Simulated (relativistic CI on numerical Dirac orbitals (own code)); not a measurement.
Calculated at this level of theory: Dirac-Coulomb-Breit CI, KLI orbitals optimised for each configuration, QED by a radiative potential, unscaled Slater integrals (own radial code, finite nucleus).

Configurations in the expansion (outside the closed core 1s2): 2s²2p⁵, 2s2p⁶, 2s²2p⁴3s, 2s²2p⁴3p, 2s²2p⁴3d, 2p⁶3s, 2p⁶3p, 2s2p⁵3s, 2p⁶3d, 2s²2p⁴4s, 2s2p⁵3p, 2s²2p⁴4p, 2s²2p³3s², 2s²2p⁴4d, 2s2p⁵3d, 2s²2p⁴4f, 2s²2p³3s3p, 2s²2p⁴5s, 2s²2p³3s3d, 2s²2p⁴5p, 2s²2p³3p², 2s²2p⁴5d, 2s²2p⁴5f, 2s²2p⁴5g, 2s²2p³3p3d, 2s²2p³3d², 2s2p⁴3s², 2s2p⁵4s, 2s2p⁵4p, 2s2p⁴3s3p, 2s2p⁵4d, 2s2p⁵4f, 2s2p⁴3s3d, 2s2p⁴3p², 2s2p⁴3p3d, 2s2p⁵5s. Levels of other configurations are missing.

At this charge energies of transitions that change n are usually good to better than 1 %, and those within a shell (Δn = 0) to a few per cent.

Outline of the computed level scheme of Mt CI. Lowest level of each configuration: 2s²2p⁵ ²P°3/2 at 0.0 eV; 2s2p⁶ ²S1/2 at 10352.8 eV; 2s²2p⁴3s ⁴P5/2 at 17673.6 eV; 2s²2p⁴3p ²D°5/2 at 17926.6 eV; 2s²2p⁴3d ²F7/2 at 20878.3 eV; 2s²2p⁴4s ⁴P5/2 at 26749.3 eV; 2s²2p⁴4p ²D°5/2 at 26850.1 eV; 2s2p⁵3s ⁴P°5/2 at 27934.0 eV.

Some strong electric-dipole decays among the lowest 45 levels: 2s²2p⁴3d ²P3/2 → 2s²2p⁵ ²P°3/2 (1.0e+16 s⁻¹); 2s²2p⁴3d ²D5/2 → 2s²2p⁵ ²P°3/2 (9.1e+15 s⁻¹); 2s²2p⁴3d ²D5/2 → 2s²2p⁵ ²P°3/2 (4.5e+15 s⁻¹); 2s²2p⁴3d ²P1/2 → 2s²2p⁵ ²P°3/2 (3.7e+15 s⁻¹); 2s²2p⁴3d ⁴P1/2 → 2s²2p⁵ ²P°3/2 (2.2e+15 s⁻¹); 2s²2p⁴3s ²P3/2 → 2s²2p⁵ ²P°3/2 (1.8e+15 s⁻¹); 2s2p⁶ ²S1/2 → 2s²2p⁵ ²P°3/2 (1.4e+15 s⁻¹); 2s²2p⁴3s ²P1/2 → 2s²2p⁵ ²P°1/2 (1.2e+15 s⁻¹).

LS names give the leading component of a level, which can be under half, so a name can repeat, a term be missing and a line seem to break the LS rules.

The calculation behind this needed 4 s of wall time on one thread (processor not recorded).
